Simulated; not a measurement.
```yaml
crystal:
  periodic: [false, false, false]
  atoms:
    - {symbol: Cs, position_ang: [-1.688979, -1.682091, -5.044109]}
    - {symbol: Cl, position_ang: [-1.672739, -1.667373, -1.709532]}
    - {symbol: Cs, position_ang: [-1.761150, -1.757344, 1.681642]}
    - {symbol: Cl, position_ang: [-1.603406, -1.602511, 5.027270]}
    - {symbol: Cl, position_ang: [-1.605778, 1.606389, -5.025344]}
    - {symbol: Cs, position_ang: [-1.758847, 1.761849, -1.679458]}
    - {symbol: Cl, position_ang: [-1.666391, 1.671776, 1.711691]}
    - {symbol: Cs, position_ang: [-1.678266, 1.686229, 5.046308]}
    - {symbol: Cl, position_ang: [1.599788, -1.607062, -5.027105]}
    - {symbol: Cs, position_ang: [1.756327, -1.762159, -1.681403]}
    - {symbol: Cl, position_ang: [1.668237, -1.671107, 1.709612]}
    - {symbol: Cs, position_ang: [1.685027, -1.685818, 5.044094]}
    - {symbol: Cs, position_ang: [1.682890, 1.681388, -5.046220]}
    - {symbol: Cl, position_ang: [1.670053, 1.666979, -1.711722]}
    - {symbol: Cs, position_ang: [1.763091, 1.757941, 1.679199]}
    - {symbol: Cl, position_ang: [1.610162, 1.602926, 5.025077]}
basis:
  gaussian: {orbitals: def2-TZVP}
magnetization: {spin_polarized: true, initial_magnetization: 2}
hamiltonian: {xc: pbe0, dispersion: d4}
scf: {omitted_lower_state_checks: [starts]}
output: {orbitals: {seedname: orbitals}}
```

```sh
$ dft run in.yaml --threads 4 --pin off --events-out ev --progress --plain --max-ram 6963MiB
```

**Question.** Does this run fit into the memory that it is given?

**Answer.** No. It has 528 basis functions, and the program plans for 12 GiB where 7 GiB are given.

The PBE0-D4/def2-TZVP single point behind this (16 atoms in its input) lasted 22 s of wall time on 4 threads of Arm Neoverse V1. The host was shared, and the program was a development build.
